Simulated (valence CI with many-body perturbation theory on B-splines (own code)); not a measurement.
Og³⁺: calculated level list

Computed by configuration interaction combined with many-body perturbation theory (CI+MBPT): five valence electrons over a frozen Dirac-Fock core [Rn] 5f14 6d10, a basis of 9 s, 9 p, 8 d, 6 f, 3 g, 1 h functions for each j, with the one-electron correlation potential Σ1, the two-electron term Σ2, the three-electron term Σ3, Breit, model QED; selected CI, second order for the rest, scaled by the run's own slope (own B-spline code, finite nucleus).

No measured spectrum was set against this ion. As an estimate, levels hold to about 250 cm⁻¹ or 0.2 % of their energy and the worst to 1 %, as in measured heavy ions of charge 2 to 7. Core correlation moves these levels by up to 8600 cm⁻¹, and in measured spectra 5 to 20 % of such shifts remained as error; rates that hang on mixing are uncertain with them. The list stops below the first excitations out of the core. The start configuration was taken from a lighter ion of the sequence.

Levels 1 to 10 of 10, with energies above the lowest level, (7s^2 7p1/2^2 7p3/2) J=3/2. "Leading %" is the weight of the configuration and term that name the level; weights of strongly mixed levels are sums over their largest components and can fall short. In the jj column 3d3/2^4 stands for four electrons in 3d with j = 3/2. Lifetimes count E1, E2, E3, M1 and M2 decay at the calculated energies, and are blank where another channel may lead or the interval is too uncertain; long ones can be off by a factor of two.

```tsv
No.	Configuration	Term	J	E (cm⁻¹)	Leading %	Lifetime	g	Second component	Leading jj
1	7s²7p³	²P°	3/2	0.0	46		1.367	26 % 7s²7p³ ⁴S°	7s^2 7p1/2^2 7p3/2 (98 %)
2	7s²7p²8s	⁴P	1/2	84561	48	387 ps	2.026	29 % 7s²7p²8s ²S	7s^2 7p1/2^2 8s (98 %)
3	7s²7p³	⁴S°	3/2	91497	54	64.6 μs	1.459	44 % 7s²7p³ ²D°	7s^2 7p1/2 7p3/2^2 (97 %)
4	7s²7p³	²D°	5/2	96793	95	162 μs	1.196		7s^2 7p1/2 7p3/2^2 (95 %)
5	7s²7p²7d	²D	3/2	99318	39	1.86 ns	0.792	34 % 7s²7p²7d ⁴F	7s^2 7p1/2^2 7d3/2 (98 %)
6	7s²7p³	²P°	1/2	105595	95	546 ns	0.665		7s^2 7p1/2 7p3/2^2 (95 %)
7	7s²7p²7d	²D	5/2	107699	32	239 ps	1.204	19 % 7s²7p²7d ⁴D	7s^2 7p1/2^2 7d5/2 (97 %)
8	7s²7p²8p	²P°	1/2	113754	44	4.10 ns	0.666	38 % 7s²7p²8p ⁴D°	7s^2 7p1/2^2 8p1/2 (96 %)
9	6f7s²7p²	²F°	5/2	122426	36	15.8 ns	0.852	32 % 6f7s²7p² ⁴G°	6f5/2 7s^2 7p1/2^2 (96 %)
10	6f7s²7p²	²F°	7/2	126491	33	24.9 ns	1.146	18 % 6f7s²7p² ⁴F°	6f7/2 7s^2 7p1/2^2 (98 %)
```

The ionisation energy to 7s²7p² ³P0 of the next ion comes out as 32.927 eV. All 10 levels together are meant to be complete up to 134808 cm⁻¹.

Cost: the calculation behind this took 3.8 min of wall time on one thread of Intel Xeon at 2.3 GHz. The host was shared with other jobs, which can slow a run.
